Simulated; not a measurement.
One start relaxed at several levels (unnamed code in def2-TZVP; PBE unrestricted, r2SCAN unrestricted, B3LYP (VWN5) unrestricted, PBE0 unrestricted): GeCl2, multiplicity 1.

```xyz
3

Ge    -0.0056     0.0121     0.9733
Cl     1.0543     1.2720    -0.4826
Cl    -1.0488    -1.2841    -0.4906
```
Charge 0, spin multiplicity 1.

Bonds are judged by distance (1.2 times the sum of covalent radii, 1.32 for bridging hydrogen, 1.5 where pieces are held stiffly; atoms across a flat four-ring of two O, N, S or halogen bridges, and doubly bridged s-block atoms, are not joined).

```
level         first stationary point  lowering from it (kcal/mol)         final structure  point group  Cl–Ge bonds (Å)  lowest mode (cm⁻¹)  rough cost (core-s, shared machine)
------------  ----------------------  ---------------------------  ----------------------  -----------  ---------------  ------------------  -----------------------------------
PBE                          minimum                          0.0  same bonds, bent, 101°          C2v            2.206                 146                                   40
r2SCAN                       minimum                          0.0  same bonds, bent, 100°          C2v            2.184                 159                                   80
B3LYP (VWN5)                 minimum                          0.0  same bonds, bent, 101°          C2v            2.207                 151                                   80
PBE0                         minimum                          0.0  same bonds, bent, 100°          C2v              ___                 ___                                   90
```

Question: Estimate the withheld PBE0 entries.

Answer: 
- PBE0, Cl–Ge bonds (Å): 2.182
- PBE0, lowest mode (cm⁻¹): 157

No other multiplicity that converged ends lower. At the end point <S²> = 0.00.
